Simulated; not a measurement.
A set of 12 reactions (ligand exchange), with CCSD(T)/CBS values in kJ/mol:

```csv
reaction,ΔE
`C=C[Si](N)(O)F` + CH₃OH → `C=C[Si](N)(F)OC` + H₂O,-4.4
`O=[CH][GeH2][AlH2]` + HCl → `O=[CH][GeH2][Cl]` + `[AlH3]`,-35.0
`COB(Cl)OC` + H₂S → `COB(S)OC` + HCl,23.7
`[GeH3][Se][GeH3]` + CH₃SH → `C[S][GeH3]` + `[GeH3][SeH]`,20.1
`[F][Sc]([F])[O][SiH3]` + `CN[SiH3]` → `CN([SiH3])[SiH3]` + `[OH][Sc]([F])[F]`,56.4
`[OH][AlH][SH]` + `[SiH3]S` → `[SiH3][S][AlH][SH]` + H₂O,10.5
`O=C[O][SnH3]` + HBr → `[Br][SnH3]` + `O=CO`,-57.4
`[CH3][W](=[S])(=[S])[Cl]` + H–F → `[CH3][W]([F])(=[S])=[S]` + HCl,14.5
`C[CH2][GaH][Cl]` + `BS` → `B[S][GaH][Cl]` + `CC`,-94.3
`CC#[C][GeH3]` + `BC(=C)O` → `BC(=C)[O][GeH3]` + `C#CC`,1.3
`[F][Ga]([F])[F]` + `C[SeH]` → `C[Se][Ga]([F])[F]` + H–F,-47.8
`NBC(F)F` + `CCN` → `CCNBN` + `FCF`,-99.1
```

Computed with an electronic-structure code on PBE0-D4/def2-TZVP structures; ΔE is electronic, products minus reactants. CCSD(T)/CBS is the MP2 limit (def2-TZVPP, def2-QZVPP) plus CCSD(T) − MP2 in def2-TZVPP, frozen cores. This one scheme is used for every species. DFT in def2-TZVPP. B3LYP here is the variant with VWN-RPA as its local correlation; programs differ in this. def2 core potentials past Kr. For Br, Ga, Ge, Sc, Se, Sn, W outer-core shells are correlated without core-valence functions, which leaves a few kJ/mol of doubt a bond. Scalar relativity is left out up to krypton. Each species was taken in one conformer, which may not be the lowest.

Give the mean, mean absolute and largest difference (level minus CCSD(T)/CBS, kJ/mol) for: B3LYP-D4, ωB97X-V, ωB97M-V, PBE, r2SCAN, PBE0, HF/def2-TZVPP, MP2/def2-TZVPP, SCS-MP2/def2-TZVPP, CCSD/def2-TZVPP, CCSD(T)/def2-TZVPP, HF/def2-QZVPP, SCS-MP2/def2-QZVPP, MP2/CBS(def2). (Estimate.)

The calculation gave: 
| level | mean | mean absolute | largest |
| --- | --- | --- | --- |
| B3LYP-D4 | -1.3 | 3.7 | -12.6 |
| ωB97X-V | -0.9 | 5.7 | -21.4 |
| ωB97M-V | -0.9 | 4.8 | -16.3 |
| PBE | 0.9 | 5.5 | -16.9 |
| r2SCAN | 0.1 | 4.4 | -16.9 |
| PBE0 | -0.3 | 4.3 | -11.3 |
| HF/def2-TZVPP | -0.7 | 14.7 | 28.0 |
| MP2/def2-TZVPP | 1.1 | 5.1 | 21.5 |
| SCS-MP2/def2-TZVPP | 1.7 | 5.2 | 17.8 |
| CCSD/def2-TZVPP | 1.3 | 3.8 | 15.5 |
| CCSD(T)/def2-TZVPP | 1.2 | 2.9 | 12.8 |
| HF/def2-QZVPP | -0.2 | 15.3 | 31.7 |
| SCS-MP2/def2-QZVPP | 1.1 | 4.7 | 13.0 |
| MP2/CBS(def2) | -0.1 | 4.7 | 25.3 |

The largest T1 diagnostic in the set is 0.022, for `[CH3][W]([F])(=[S])=[S]` (customary mark 0.02).

CCSD(T)/CBS is a level of theory with its own doubt, and the functionals carry their triple-zeta basis error, so these figures describe this set and don't rank the functionals.

Wall times of runs on species here (2 to 15 atoms): PBE0-D4/def2-TZVPP single point (44 runs), 0.15 to 15 s each on 2 to 4 threads, plus one NVIDIA H100 GPU for 2 of the runs; B97M-V/def2-TZVPP single point (39 runs), 0.45 to 30 s each on 2 to 4 threads; PBE0-D4/def2-TZVP relaxation (44 runs), 0.6 s to 3.1 min each on 2 to 4 threads, plus one NVIDIA H100 GPU for 2 of the runs; PBE0-D4/def2-TZVP vibrational analysis (39 runs), 0.8 s to 6.5 min each on 2 to 4 threads. They ran on various AMD EPYC, Arm Neoverse and Intel Xeon processors (where recorded). Some hosts and some GPUs were shared, and the program was a development build.
